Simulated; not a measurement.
Sm3+, 59 electrons, occupied as [Xe] 4f4 6s1 (not the ground configuration).

Calculated with a radial shooting solver on a logarithmic mesh with Libxc functionals: Dirac Kohn-Sham, PBEsol, spin-unpolarised, spherical densities, finite nucleus; open shells fill j = l - 1/2 first; Fermi nuclear charge, rms radius 5.0819 fm.

Energy parts (hartree):
| part | energy |
|---|---|
| total | -10428.1655 |
| kinetic | 11305.7187 |
| electron-nucleus | -25465.8825 |
| Hartree | 3963.0580 |
| exchange-correlation | -231.0596 |

Orbitals (lengths in bohr, moments of r in powers of bohr; <r^-3> diverges for s and p1/2):
| orbital | occ. | eigenvalue (hartree) | <r^-3> | small-component weight |
|---|---|---|---|---|
| 1s1/2 | 2 | -1714.268 | - | 5.31e-02 |
| 2s1/2 | 2 | -281.3388 | - | 1.17e-02 |
| 2p1/2 | 2 | -266.7900 | - | 1.17e-02 |
| 2p3/2 | 4 | -244.6549 | 8882 | 1.09e-02 |
| 3s1/2 | 2 | -62.92577 | - | 3.65e-03 |
| 3p1/2 | 2 | -56.65881 | - | 3.60e-03 |
| 3p3/2 | 4 | -52.17912 | 1853 | 3.37e-03 |
| 3d3/2 | 4 | -41.29185 | 309.1 | 3.25e-03 |
| 3d5/2 | 6 | -40.31909 | 277.0 | 3.19e-03 |
| 4s1/2 | 2 | -13.76466 | - | 1.16e-03 |
| 4p1/2 | 2 | -11.35670 | - | 1.09e-03 |
| 4p3/2 | 4 | -10.36007 | 413.5 | 1.01e-03 |
| 4d3/2 | 4 | -6.38770 | 58.51 | 8.56e-04 |
| 4d5/2 | 6 | -6.20768 | 51.81 | 8.35e-04 |
| 4f5/2 | 4 | -1.57204 | 7.481 | 5.10e-04 |
| 4f7/2 | 0 | -1.54797 | 7.259 | 5.03e-04 |
| 5s1/2 | 2 | -2.85994 | - | 2.71e-04 |
| 5p1/2 | 2 | -2.16337 | - | 2.24e-04 |
| 5p3/2 | 4 | -2.00526 | 65.32 | 2.05e-04 |
| 6s1/2 | 1 | -0.89157 | - | 6.29e-05 |

The highest occupied level is 6s1/2 at -24.261 eV. The configuration is held as typed, so some empty levels lie below it. The electron density at the nucleus is 5.325e+05 e/bohr^3.

Run time: the calculation behind this took 0.13 s of wall time on one thread (processor not recorded).
